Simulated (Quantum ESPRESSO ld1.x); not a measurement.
The run below uses ld1.x (Quantum ESPRESSO 7.5).

```
 &input
    zed=98.0,
    iswitch=1,
    rel=1,
    lsd=1,
    dft='PZ',
    config='[Xe] 4f14 5d10 5f9 6p6 6d2 6s0 7p0',
    verbosity='high',
    prefix='ld1',
    max_out_wfc=37,
    file_charge='ld1.rho',
 /
```

Command: `OMP_NUM_THREADS=1 ld1.x < ld1.in > ld1.out`

Standard output:

```
     Program LD1 v.7.5 starts

     --------------------------- All-electron run ----------------------------

     scalar relativistic calculation

     atomic number is 98.00
     dft =PZ   lsd =1 sic =0 latt =0  beta=0.20 tr2=1.0E-14
     Exchange-correlation= PZ
                           (   1   1   0   0   0   0   0)
     mesh =2149 r(mesh) =  99.38811 a.u. xmin = -8.00 dx = 0.00800
     1 Ry =  13.60569312 eV, c = 137.03599908

     n l     nl                  e(Ry)          e(Ha)          e(eV)
     1 0     1S 1( 1.00)   -9979.397263098   -4989.698631549-135776.6167142
     2 0     2S 1( 1.00)   -1914.814284924    -957.407142462 -26052.3755482
     2 1     2P 1( 3.00)   -1550.861288720    -775.430644360 -21100.5427706
     3 0     3S 1( 1.00)    -495.130718957    -247.565359478  -6736.5966179
     3 1     3P 1( 3.00)    -395.715273883    -197.857636941  -5383.9805805
     4 0     4S 1( 1.00)    -132.708617980     -66.354308990  -1805.5927310
     4 1     4P 1( 3.00)    -100.356535409     -50.178267704  -1365.4202237
     3 2     3D 1( 5.00)    -318.344249157    -159.172124579  -4331.2941615
     5 0     5S 1( 1.00)     -32.517641711     -16.258820856   -442.4250542
     5 1     5P 1( 3.00)     -22.197416305     -11.098708152   -302.0112344
     4 2     4D 1( 5.00)     -70.928510970     -35.464255485   -965.0315539
     4 3     4F 1( 7.00)     -40.770826717     -20.385413358   -554.7153567
     5 2     5D 1( 5.00)     -12.212688183      -6.106344091   -166.1620876
     5 3     5F 1( 7.00)      -3.075044581      -1.537522291    -41.8381129
     6 1     6P 1( 3.00)      -4.274361912      -2.137180956    -58.1556565
     6 2     6D 1( 2.00)      -2.027937673      -1.013968836    -27.5914976
     6 0     6S 1( 0.00)      -6.847379120      -3.423689560    -93.1633390
     7 1     7P 1( 0.00)      -1.379377315      -0.689688657    -18.7673844
     1 0     1S 2( 1.00)   -9979.397566302   -4989.698783151-135776.6208395
     2 0     2S 2( 1.00)   -1914.807722915    -957.403861458 -26052.2862675
     2 1     2P 2( 3.00)   -1550.855223824    -775.427611912 -21100.4602535
     3 0     3S 2( 1.00)    -495.078951190    -247.539475595  -6735.8922816
     3 1     3P 2( 3.00)    -395.661061322    -197.830530661  -5383.2429811
     4 0     4S 2( 1.00)    -132.668638821     -66.334319410  -1805.0487868
     4 1     4P 2( 3.00)    -100.319291101     -50.159645550  -1364.9134890
     3 2     3D 2( 5.00)    -318.298875060    -159.149437530  -4330.6768155
     5 0     5S 2( 1.00)     -32.354482367     -16.177241183   -440.2051582
     5 1     5P 2( 3.00)     -21.998030198     -10.999015099   -299.2984482
     4 2     4D 2( 5.00)     -70.887347733     -35.443673866   -964.4714996
     4 3     4F 2( 7.00)     -40.714972967     -20.357486483   -553.9554277
     5 2     5D 2( 5.00)     -11.985259307      -5.992629653   -163.0677601
     5 3     5F 2( 2.00)      -2.836994064      -1.418497032    -38.5992706
     6 1     6P 2( 3.00)      -4.074923857      -2.037461929    -55.4421635
     6 2     6D 2( 0.00)      -1.879337123      -0.939668561    -25.5696842
     6 0     6S 2( 0.00)      -6.618489308      -3.309244654    -90.0491345
     7 1     7P 2( 0.00)      -1.302346998      -0.651173499    -17.7193336

     final scf error:  7.6E-15 reached in  32 iterations

     Etot =  -65847.250037 Ry,  -32923.625019 Ha, -895897.476999 eV
     Total magnetization:    7.00 Bohr mag.

     Ekin =   79952.241409 Ry,   39976.120704 Ha, 1087805.661105 eV
     Encl = -168794.616340 Ry,  -84397.308170 Ha,-2296567.750739 eV
     Eh   =   24021.470585 Ry,   12010.735292 Ha,  326828.757140 eV
     Exc  =   -1026.345691 Ry,    -513.172845 Ha,  -13964.144505 eV

     normalization and overlap integrals

     s(1S/1S) =  1.000000  <r> =   0.0124  <r2> =    0.0002  r(max) =   0.0072
     s(1S/2S) = -0.063753
     s(1S/3S) = -0.027701
     s(1S/4S) = -0.014204
     s(1S/5S) = -0.007354
     s(1S/6S) = -0.003390
     s(2S/2S) =  1.000000  <r> =   0.0519  <r2> =    0.0032  r(max) =   0.0438
     s(2S/3S) = -0.018500
     s(2S/4S) = -0.009009
     s(2S/5S) = -0.004605
     s(2S/6S) = -0.002116
     s(2P/2P) =  1.000000  <r> =   0.0494  <r2> =    0.0030  r(max) =   0.0382
     s(2P/3P) = -0.013618
     s(2P/4P) = -0.006340
     s(2P/5P) = -0.003113
     s(2P/6P) = -0.001294
     s(2P/7P) = -0.000563
     s(3S/3S) =  1.000000  <r> =   0.1342  <r2> =    0.0207  r(max) =   0.1238
     s(3S/4S) = -0.006742
     s(3S/5S) = -0.003303
     s(3S/6S) = -0.001503
     s(3P/3P) =  1.000000  <r> =   0.1401  <r2> =    0.0228  r(max) =   0.1289
     s(3P/4P) = -0.005445
     s(3P/5P) = -0.002562
     s(3P/6P) = -0.001056
     s(3P/7P) = -0.000459
     s(4S/4S) =  1.000000  <r> =   0.2888  <r2> =    0.0941  r(max) =   0.2756
     s(4S/5S) = -0.002454
     s(4S/6S) = -0.001085
     s(4P/4P) =  1.000000  <r> =   0.3142  <r2> =    0.1121  r(max) =   0.2985
     s(4P/5P) = -0.001953
     s(4P/6P) = -0.000784
     s(4P/7P) = -0.000339
     s(3D/3D) =  1.000000  <r> =   0.1279  <r2> =    0.0191  r(max) =   0.1055
     s(3D/4D) = -0.004000
     s(3D/5D) = -0.001684
     s(3D/6D) = -0.000540
     s(5S/5S) =  1.000000  <r> =   0.5885  <r2> =    0.3871  r(max) =   0.5616
     s(5S/6S) = -0.000744
     s(5P/5P) =  1.000000  <r> =   0.6667  <r2> =    0.4988  r(max) =   0.6282
     s(5P/6P) = -0.000528
     s(5P/7P) = -0.000226
     s(4D/4D) =  1.000000  <r> =   0.3249  <r2> =    0.1213  r(max) =   0.3009
     s(4D/5D) = -0.001443
     s(4D/6D) = -0.000452
     s(4F/4F) =  1.000000  <r> =   0.3157  <r2> =    0.1160  r(max) =   0.2564
     s(4F/5F) = -0.000790
     s(5D/5D) =  1.000000  <r> =   0.7706  <r2> =    0.6736  r(max) =   0.7026
     s(5D/6D) = -0.000296
     s(5F/5F) =  1.000000  <r> =   1.0790  <r2> =    1.3860  r(max) =   0.8582
     s(6P/6P) =  1.000000  <r> =   1.5501  <r2> =    2.6894  r(max) =   1.3980
     s(6P/7P) = -0.000118
     s(6D/6D) =  1.000000  <r> =   2.1870  <r2> =    5.4084  r(max) =   1.8796
     s(6S/6S) =  1.000000  <r> =   1.2649  <r2> =    1.7833  r(max) =   1.1724
     s(7P/7P) =  1.000000  <r> =   3.5336  <r2> =   13.8636  r(max) =   3.2905
     s(1S/1S) =  1.000000  <r> =   0.0124  <r2> =    0.0002  r(max) =   0.0072
     s(1S/2S) = -0.063753
     s(1S/3S) = -0.027703
     s(1S/4S) = -0.014202
     s(1S/5S) = -0.007371
     s(1S/6S) = -0.003372
     s(2S/2S) =  1.000000  <r> =   0.0519  <r2> =    0.0032  r(max) =   0.0438
     s(2S/3S) = -0.018501
     s(2S/4S) = -0.009007
     s(2S/5S) = -0.004616
     s(2S/6S) = -0.002105
     s(2P/2P) =  1.000000  <r> =   0.0494  <r2> =    0.0030  r(max) =   0.0382
     s(2P/3P) = -0.013619
     s(2P/4P) = -0.006340
     s(2P/5P) = -0.003122
     s(2P/6P) = -0.001280
     s(2P/7P) = -0.000537
     s(3S/3S) =  1.000000  <r> =   0.1342  <r2> =    0.0207  r(max) =   0.1238
     s(3S/4S) = -0.006741
     s(3S/5S) = -0.003311
     s(3S/6S) = -0.001495
     s(3P/3P) =  1.000000  <r> =   0.1401  <r2> =    0.0228  r(max) =   0.1289
     s(3P/4P) = -0.005445
     s(3P/5P) = -0.002569
     s(3P/6P) = -0.001044
     s(3P/7P) = -0.000438
     s(4S/4S) =  1.000000  <r> =   0.2888  <r2> =    0.0941  r(max) =   0.2756
     s(4S/5S) = -0.002459
     s(4S/6S) = -0.001079
     s(4P/4P) =  1.000000  <r> =   0.3142  <r2> =    0.1120  r(max) =   0.2985
     s(4P/5P) = -0.001958
     s(4P/6P) = -0.000775
     s(4P/7P) = -0.000324
     s(3D/3D) =  1.000000  <r> =   0.1279  <r2> =    0.0191  r(max) =   0.1055
     s(3D/4D) = -0.004001
     s(3D/5D) = -0.001689
     s(3D/6D) = -0.000523
     s(5S/5S) =  1.000000  <r> =   0.5876  <r2> =    0.3860  r(max) =   0.5616
     s(5S/6S) = -0.000742
     s(5P/5P) =  1.000000  <r> =   0.6655  <r2> =    0.4971  r(max) =   0.6282
     s(5P/6P) = -0.000524
     s(5P/7P) = -0.000216
     s(4D/4D) =  1.000000  <r> =   0.3248  <r2> =    0.1213  r(max) =   0.3009
     s(4D/5D) = -0.001447
     s(4D/6D) = -0.000438
     s(4F/4F) =  1.000000  <r> =   0.3156  <r2> =    0.1158  r(max) =   0.2585
     s(4F/5F) = -0.000788
     s(5D/5D) =  1.000000  <r> =   0.7692  <r2> =    0.6714  r(max) =   0.7026
     s(5D/6D) = -0.000288
     s(5F/5F) =  1.000000  <r> =   1.0859  <r2> =    1.4096  r(max) =   0.8582
     s(6P/6P) =  1.000000  <r> =   1.5612  <r2> =    2.7300  r(max) =   1.4092
     s(6P/7P) = -0.000112
     s(6D/6D) =  1.000000  <r> =   2.2367  <r2> =    5.6733  r(max) =   1.9099
     s(6S/6S) =  1.000000  <r> =   1.2692  <r2> =    1.7961  r(max) =   1.1724
     s(7P/7P) =  1.000000  <r> =   3.6503  <r2> =   14.7994  r(max) =   3.3704

     ------------------------ End of All-electron run ------------------------
```

Run on one thread of a shared host, so times are rough (Intel(R) Xeon(R) Processor @ 2.60GHz): 1 s of CPU time, 1.1 s wall, 32 iterations on 2149 mesh points.
